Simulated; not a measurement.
The numbers below are computed, except where a source is named.
All-electron atom: the rhenium ion Re4+ in [Xe] 4f14 5d2 5f1 (not the ground configuration).

Code: a radial shooting solver on a logarithmic mesh with Libxc functionals. Model: Dirac Kohn-Sham, PBE, spin-unpolarised, spherical densities, point nucleus; open shells fill j = l - 1/2 first.

Energy parts (eV):
| part | energy |
|---|---|
| total | -454794.13 |
| kinetic | 514469.76 |
| electron-nucleus | -1134362.89 |
| Hartree | 174113.06 |
| exchange-correlation | -9014.06 |

Orbitals (lengths in bohr, moments of r in powers of bohr):
orbital  occ.  eigenvalue (eV)      <r>
1s1/2       2        -71614.73  0.01803
2s1/2       2        -12450.17  0.07557
2p1/2       2        -11913.66  0.06246
2p3/2       4        -10473.79  0.07054
3s1/2       2        -2921.407   0.1969
3p1/2       2        -2682.307   0.1870
3p3/2       4        -2369.586   0.2019
3d3/2       4        -1968.787   0.1765
3d5/2       6        -1900.912   0.1811
4s1/2       2        -649.9871   0.4404
4p1/2       2        -550.2789   0.4450
4p3/2       4        -477.3361   0.4784
4d3/2       4        -313.8333   0.4934
4d5/2       6        -300.3565   0.5047
4f5/2       6         -94.4745   0.5729
4f7/2       8         -91.9513   0.5812
5s1/2       2        -135.0600    1.025
5p1/2       2        -104.3883    1.113
5p3/2       4         -92.7914    1.201
5d3/2       2         -51.0247    1.535
5d5/2       0         -49.6945    1.570
5f5/2       1         -19.7364    3.118
5f7/2       0         -19.6748    3.135

The highest occupied level is 5f5/2 at -19.736 eV. The configuration is held as typed, so some empty levels lie below it. The density falls to 0.001 e/bohr^3 at r = 4.06 bohr.

The calculation behind this needed 2.8 s on one thread (processor not recorded).
